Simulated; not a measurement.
Problem. Bk, 97 electrons, occupied as [Rn] 5f9 7s2 (the NIST ground configuration). Calculated with a radial shooting solver on a logarithmic mesh with Libxc functionals: scalar-relativistic Kohn-Sham, r2SCAN, spin-polarised, spherical densities, finite nucleus; open shells are filled with parallel spins first (spin-orbit coupling, left out, can overturn this in heavy ions); meta-GGA in the generalised Kohn-Sham scheme; Fermi nuclear charge, rms radius 5.82 fm (estimated from 0.836 A^(1/3) + 0.57 fm); hard spherical wall at 5 bohr. Some entries of the table are withheld. Estimate them.

orbital,occ.,eigenvalue (hartree),r(max) (bohr),<1/r> (bohr^-1)
1s down,1,-4858.168,0.007358,135.3
1s up,1,-4858.168,0.007358,135.3
2s down,1,-928.5544,0.04442,31.95
2s up,1,-928.5542,0.04442,31.95
2p up,3,-756.4399,0.03857,25.86
2p down,3,-756.4398,0.03857,25.86
3s up,1,-238.8681,0.1261,11.73
3s down,1,-238.8364,0.1261,11.73
3p up,3,-191.5338,0.1302,10.03
3p down,3,-191.5003,0.1302,10.03
3d up,5,-153.6010,0.1069,9.234
3d down,5,-153.5755,0.1069,9.235
4s up,1,-62.90788,0.2802,5.129
4s down,1,-62.89341,0.2802,5.127
4p up,3,-47.42896,0.3018,4.455
4p down,3,-47.42017,0.3018,4.453
4d up,5,-32.91672,0.3045,4.019
4d down,5,-32.90544,0.3045,4.018
4f up,7,-17.99260,0.2624,3.676
4f down,7,-17.96699,0.2625,3.676
5s up,1,-14.21071,0.5762,2.336
5s down,1,-14.12334,0.5750,2.346
5p up,3,-9.34574,0.6421,2.002
5p down,3,-9.22361,0.6404,2.011
5d up,5,-4.46599,0.7183,1.678
5d down,5,-4.31832,0.7160,1.686
6s up,1,-1.95149,1.214,0.9965
6s down,1,-1.83266,1.221,0.9810
6p up,3,-0.80373,1.468,0.7685
6p down,3,-0.72692,1.485,0.7484
5f up,7,-0.04563,0.8955,1.106
7s up,1,0.04935,2.971,0.4188
7s down,1,0.06629,3.009,0.4166
5f down,2,0.08867,0.8977,1.072
6d up,0,(1),2.233,(2)
6d down,0,(3),2.329,(4)
7p up,0,0.35964,3.372,0.4132
7p down,0,0.38384,3.392,0.4187
6f up,0,0.74640,3.379,0.4122
6f down,0,0.78216,3.397,0.4350

Solution. 
(1) 6d up eigenvalue (hartree): 0.12585
(2) 6d up <1/r> (bohr^-1): 0.4865
(3) 6d down eigenvalue (hartree): 0.15730
(4) 6d down <1/r> (bohr^-1): 0.4726

Cost: the run behind this took 0.3 s on one thread (processor not recorded).
